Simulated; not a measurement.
Input (wB97X-V/def2-TZVP):

Input:
```yaml
crystal:
  periodic: [false, false, false]
  atoms:
    - {symbol: Zn, position_ang: [-0.34635109, -0.19918104, -0.27335905]}
    - {symbol: C, position_ang: [1.09346963, 0.62883710, 0.86302549]}
    - {symbol: H, position_ang: [1.56320467, -0.22494741, 1.34319911]}
    - {symbol: H, position_ang: [0.54464400, 1.28148225, 1.53608599]}
    - {symbol: H, position_ang: [1.72186619, 1.14587364, 0.14333342]}
basis:
  gaussian:
    orbitals: def2-TZVP
hamiltonian:
  xc: {name: wB97X-V}
total_charge: 1
relax: {f_tol: 0.003, max_steps: 100}
```

End of the output:

```
integrals: 0.04 GiB planned
809 factors; their error is unknown
integrals: 0.08 GiB planned
194 factors; integrals over basis functions are off by at most 1.3e-5 eV
mean field: 0.39 GiB planned
mean field -49492.67636875 eV, -1818.8223092106 hartree, gradient 2.0e-5 eV, S^2 0.000000; 0 other end points of the search recorded, 0 dependent functions left out
the calculation of the forces begins
reference -49492.67636692 eV, -1818.8223091434 hartree; 19, 19 occupied and 78, 78 virtual orbitals, 809 factors
relax step   4: F+E_penalty+E_count = -49492.67636875 eV  Δ(F+E_penalty+E_count) = -2.258e-3 eV  max|allowed force component| = 4.420e-3 eV/Å  Δτ_max = 0.0164 Å  (34 SCF iters, accepted)
these checks for a lower state are left out or cut short: starts, cluster_reference, orbital_swaps, neighbouring_geometries, increment
integrals: 0.04 GiB planned
809 factors; their error is unknown
integrals: 0.08 GiB planned
194 factors; integrals over basis functions are off by at most 1.3e-5 eV
mean field: 0.39 GiB planned
mean field -49492.67636644 eV, -1818.8223091259 hartree, gradient 1.6e-5 eV, S^2 0.000000; 0 other end points of the search recorded, 0 dependent functions left out
the calculation of the forces begins
reference -49492.67636462 eV, -1818.8223090587 hartree; 19, 19 occupied and 78, 78 virtual orbitals, 809 factors
relax step   5: F+E_penalty+E_count = -49492.67636644 eV  Δ(F+E_penalty+E_count) = +2.306e-6 eV  max|allowed force component| = 4.839e-3 eV/Å  Δτ_max = 0.0008 Å  (24 SCF iters, rejected (line search))
these checks for a lower state are left out or cut short: starts, cluster_reference, orbital_swaps, neighbouring_geometries, increment
integrals: 0.04 GiB planned
809 factors; their error is unknown
integrals: 0.08 GiB planned
194 factors; integrals over basis functions are off by at most 1.3e-5 eV
mean field: 0.39 GiB planned
mean field -49492.67637060 eV, -1818.8223092784 hartree, gradient 7.0e-5 eV, S^2 0.000000; 0 other end points of the search recorded, 0 dependent functions left out
the calculation of the forces begins
reference -49492.67636877 eV, -1818.8223092113 hartree; 19, 19 occupied and 78, 78 virtual orbitals, 809 factors
relax step   6: F+E_penalty+E_count = -49492.67637060 eV  Δ(F+E_penalty+E_count) = -1.846e-6 eV  max|allowed force component| = 1.176e-4 eV/Å  Δτ_max = 0.0003 Å  (22 SCF iters, accepted)
integrals: 0.04 GiB planned
809 factors; their error is unknown
integrals: 0.08 GiB planned
194 factors; integrals over basis functions are off by at most 1.3e-5 eV
mean field: 0.39 GiB planned
mean field evaluation 64: about -49492.6764 eV, gradient 3.6e-2 eV
mean field -49492.67637060 eV, -1818.8223092784 hartree, gradient 7.0e-5 eV, S^2 0.000000; 1 other end points of the search recorded, 0 dependent functions left out
the calculation of the forces begins
reference -49492.67636877 eV, -1818.8223092113 hartree; 19, 19 occupied and 78, 78 virtual orbitals, 809 factors
Total energy: -49492.67636877 eV, -1818.8223092113 hartree
Atom 0 at    -0.333315    -0.191672    -0.263072 Å, force    -0.000004    -0.000002    -0.000003 eV/Å
Atom 1 at     1.071030     0.615929     0.845315 Å, force    -0.000095    -0.000059    -0.000075 eV/Å
Atom 2 at     1.564660    -0.217484     1.343703 Å, force     0.000074    -0.000118     0.000074 eV/Å
Atom 3 at     0.552089     1.280051     1.535440 Å, force    -0.000071     0.000099     0.000102 eV/Å
Atom 4 at     1.722370     1.145242     0.150899 Å, force     0.000097     0.000080    -0.000098 eV/Å
Dipole moment:    -0.237204    -0.136404    -0.187215 e Å
```
